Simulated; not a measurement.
`[CH3][Al]([CH3])[InH2]` + `OBCl` → `[CH3][Al]([CH3])[O]BCl` + `[InH3]`  (cleavage of the Al–In bond)

Program: an electronic-structure code. Geometries: PBE0-D4/def2-TZVP. ΔE: electronic, gas phase. CBS: MP2 limit from def2 TZ/QZ plus the TZ coupled-cluster correction, frozen cores. This one scheme is used for every species. Functionals use def2-TZVPP. Elements past krypton have def2 core potentials. For In outer-core shells are correlated without core-valence functions, which leaves a few kJ/mol of doubt a bond. One conformer a species, not always the lowest. Close contacts that the SMILES don't draw, and that count in the energies: Cl···Al 2.55 Å in `[CH3][Al]([CH3])[O]BCl`.

`[CH3][Al]([CH3])[InH2]`:

Z-matrix (Å, degrees):
```
C
Al 1 1.961
H 1 1.092 2 114.0
H 1 1.097 2 109.2 3 119.6
H 1 1.095 2 111.4 3 -123.0
C 2 1.962 1 117.9 3 158.8
In 2 2.675 1 121.0 3 -21.3
H 6 1.097 2 109.1 1 -79.8
H 6 1.092 2 114.2 1 160.5
H 6 1.095 2 111.3 1 37.5
H 7 1.743 2 124.2 1 -89.0
H 7 1.743 2 124.2 1 91.1
```

`OBCl`:

Z-matrix (Å, degrees):
```
B
O 1 1.340
Cl 1 1.766 2 121.0
H 1 1.189 2 119.8 3 -180.0
H 2 0.963 1 113.9 3 -0.0
```

`[CH3][Al]([CH3])[O]BCl`:

Cartesian coordinates in Å:
```
C -0.646 -0.260 -1.870
Al -0.077 -0.176 -0.014
C -1.226 -0.286 1.549
O 1.642 -0.632 0.273
B 2.313 0.476 0.395
Cl 1.237 1.999 0.226
H -1.496 0.402 -2.061
H -0.967 -1.274 -2.134
H 0.156 0.016 -2.560
H -0.694 -0.031 2.470
H -2.087 0.384 1.463
H -1.622 -1.299 1.671
H 3.467 0.680 0.592
```

`[InH3]`:

```xyz
4

In    0.000    0.000    0.000
H    -0.188    1.218   -1.206
H    -1.078   -0.056    1.344
H     1.266   -1.162   -0.138
```

(1) Is it downhill or uphill in electronic energy at CCSD(T)/CBS, and by how much? (An estimate is asked.)

(2) What do these levels give: r2SCAN-D4, PBE0-D4, ωB97M-V, r2SCAN, PBE0, MP2/def2-TZVPP, SCS-MP2/def2-TZVPP, HF/def2-QZVPP, MP2/def2-QZVPP, SCS-MP2/def2-QZVPP, MP2/CBS(def2), CCSD/CBS(def2)? (Best estimate.)

Largest T1 diagnostic among the species: 0.014.

## Answers

(1) Computed: Downhill: ΔE = -28.6 kcal/mol.

(2) The program gave: r2SCAN-D4 -30.0, PBE0-D4 -26.8, ωB97M-V -30.8, r2SCAN -29.6, PBE0 -25.6, MP2/def2-TZVPP -30.0, SCS-MP2/def2-TZVPP -29.9, HF/def2-QZVPP -28.9, MP2/def2-QZVPP -29.8, SCS-MP2/def2-QZVPP -29.8, MP2/CBS(def2) -29.4, CCSD/CBS(def2) -28.1 kcal/mol.

In def2-TZVPP, CCSD(T) changes the Hartree–Fock value by −0.9 kcal/mol (the triples alone add −0.5 kcal/mol) and MP2 changes it by −1.6 kcal/mol. From PBE to PBE0 (25 % exact exchange), in def2-TZVPP and without D4, ΔE moves by −1.2 kcal/mol.

Wall times of runs on species here (4 to 13 atoms): PBE0-D4/def2-TZVPP single point (4 runs), 0.95 to 2.1 s each on 2 to 4 threads, plus one NVIDIA H100 GPU for one of the runs; wB97M-V/def2-TZVPP single point (4 runs), 2.8 to 4.8 s each on 2 to 4 threads, plus one NVIDIA H100 GPU for one of the runs; MP2/def2-QZVPP single point (2 runs), 3.3 to 9 s each on 2 to 4 threads, plus one NVIDIA H100 GPU for one of the runs; CCSD(T)/def2-QZVPP single point (2 runs), 33 s to 4.8 min each on 2 threads. They ran on AMD EPYC 7R13 or AMD EPYC 9R45 (where recorded). Some hosts and some GPUs were shared, so the times are rough. The program was a development build.
